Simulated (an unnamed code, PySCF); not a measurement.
System: C3H2O (charge 0, singlet). SMILES: O=C=C=C
Structure (B3LYP-D3(BJ)/def2-TZVP (unnamed code) minimum search):
```
C
C 1 1.2916
O 2 1.1666 1 170.49
C 1 1.3200 2 149.68 3 180.00
H 4 1.0867 1 121.51 2 180.00
H 4 1.0886 5 115.78 1 -180.00
```

Property: atomisation energy (electronic, to ground-state atoms), in eV. Cores are frozen in the correlated levels unless marked. Open shells are spin-unrestricted. Spin-orbit coupling is left out. No relativistic terms. The coupled-cluster limit lacks core correlation, which all-electron functionals hold. Basis-set limits of correlation are two-point, X^-3; Hartree-Fock from the larger set. [CCSD(T)-MP2]/basis is that difference in the basis named.

| level | program | atomisation energy (eV) | minus last row |
|---|---|---|---|
| HF/6-31G* | unnamed code | 19.37 | -9.30 |
| HF/aug-cc-pVTZ | unnamed code | 19.60 | -9.07 |
| HF/def2-TZVPD | PySCF | 19.60 | -9.07 |
| TPSS-D3(BJ)/def2-TZVPD | PySCF + dftd3 | 29.24 | 0.57 |
| TPSS-D4/def2-TZVPD | PySCF + dftd4 | 29.24 | 0.57 |
| r2SCAN-D4/def2-TZVPD | unnamed code + dftd4 | 29.18 | 0.51 |
| PBE0-D3(BJ)/def2-TZVPD | unnamed code + dftd3 | 29.24 | 0.57 |
| PBE0-D4/def2-TZVPD | unnamed code + dftd4 | 29.23 | 0.56 |
| BHLYP-D4/def2-TZVPD | unnamed code + dftd4 | 27.32 | -1.35 |
| PW6B95-D3(BJ)/def2-TZVPD | PySCF + dftd3 | 29.08 | 0.41 |
| CAM-B3LYP-D4/def2-TZVPD | unnamed code + dftd4 | 28.87 | 0.20 |
| LC-wPBE/def2-TZVPD | unnamed code | 28.75 | 0.08 |
| wB97X-V/def2-TZVPD | unnamed code | 28.67 | 0.00 |
| B2PLYP-D4/def2-TZVPD | unnamed code + dftd4 | 28.77 | 0.10 |
| PBE-QIDH/def2-TZVPD | unnamed code | 28.64 | -0.03 |
| MP2/6-31G | unnamed code | 24.75 | -3.92 |
| RI-MP2/aug-cc-pVTZ | unnamed code | 29.09 | 0.42 |
| RI-MP2/cc-pVTZ | unnamed code | 28.94 | 0.27 |
| CCSD/STO-3G | unnamed code | 26.04 | -2.63 |
| CCSD(T)/STO-3G | unnamed code | 26.41 | -2.26 |
| RI-MP2/CBS(aug-cc-pVTZ,aug-cc-pVQZ)+[CCSD(T)-MP2]/aug-cc-pVTZ | unnamed code | 28.67 | 0.00 |

The Hartree-Fock reference is unstable (checked in the largest basis), which strains HF and MP2.
